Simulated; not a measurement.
Family: H-ended Si [110] rods of face-fused adamantane cages. Gas-phase values, no solvent. Each species was relaxed from one start; no search for lower structures was made at this level. All members: neutral, multiplicity 1. Level: PBE-D3(BJ)/def2-SVP.  The removal energy is E(N − 1 electrons) − E(N electrons) at the parent's geometry; ε(HOMO) is measured against the vacuum level.

| species | −ε(HOMO) (eV) | vertical ionisation energy (Delta-SCF) (eV) |
|---|---|---|
| Si46H52 rod of 10 cages | 5.50 | 6.56 |
| Si38H44 rod of 8 cages | 5.59 | withheld |
| Si30H36 rod of 6 cages | 5.74 | 7.00 |
| Si22H28 rod of 4 cages | 5.97 | 7.39 |
| Si18H24 rod of 3 cages | 6.16 | 7.68 |
| Si14H20 rod of 2 cages | 6.34 | 7.99 |
| Si10H16 rod of 1 cage | 6.78 | 8.60 |

### Question
Fit vertical ionisation energy (Delta-SCF) = a + b·x to the 6 complete rows by least squares, with x = −ε(HOMO) in eV. Give a, b and the rms residual, and predict the withheld value.

### Answer
Means of the 6 rows: x̄ = 6.0817, ȳ = 7.5367 eV. Σ(x − x̄)² = 1.0281 and Σ(x − x̄)(y − ȳ) = 1.6387, so b = 1.594 and a = ȳ − b·x̄ = -2.158 eV. The rms residual is 0.037 eV. At x = 5.59 the line gives 6.75 eV. The run for Si38H44 rod of 8 cages gave 6.75 eV, so the line is off by 0.00 eV, within twice the rms residual.

Codes: unnamed code.
